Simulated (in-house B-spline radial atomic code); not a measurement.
## Removing one electron from Am XXXII (Am31+)

Closed shell [Kr] 4d10 4f14 5s2 (5p1/2)2. Computed with an all-electron radial atomic-structure program (B-spline basis): Koopmans values of Dirac-Hartree-Fock plus a diagonal self-energy, in second order or with its direct term screened (direct RPA, with the hole-particle interaction, or full time-dependent Hartree-Fock), linearised in energy; no-pair Dirac-Coulomb Hamiltonian, finite nucleus. Shifts add to the Koopmans value (the ΔSCF shift is orbital relaxation alone); the final value takes TDHF screening with Breit and QED.

The shells are closed in jj coupling only; the real ground state mixes other jj configurations.

Command:
```bash
python run_mb.py task.json out
```
Settings (nuclear radius in fm, box in bohr, cutoff in hartree; a minus after a letter marks j = l - 1/2):
```
basis_form          2
Z                   95
core_configuration  [Kr] 4d10 4f14 5s2 5p-2
rms_radius          5.9048
mass_number         243
speed_of_light      137.036
box_radius          3.497
lmax                7
intervals           57
virtual_cutoff      36100.0
```

Run time, properties included: 74 s on 1 thread of AMD EPYC 7R43 64-Core Processor (shared host).

Energies in eV:

```
subshell  Koopmans  ΔSCF shift  second order  direct RPA  hole-particle  TDHF  Breit + QED  final
   5p1/2   1082.62      -0.561             ?           ?              ?     ?            ?      ?
```

(1) What does the self-energy do to 5p1/2?

Answers

(1) It shifts the removal energy by 1.589 eV in second order, 1.509 with direct RPA, 1.549 with the hole-particle term and 1.580 with TDHF screening (quasi-particle weight 0.995); Breit and QED add -1.940 eV. The final value is 1082.26 eV, against 1090 ± 50 eV (NIST, tabulated theory).
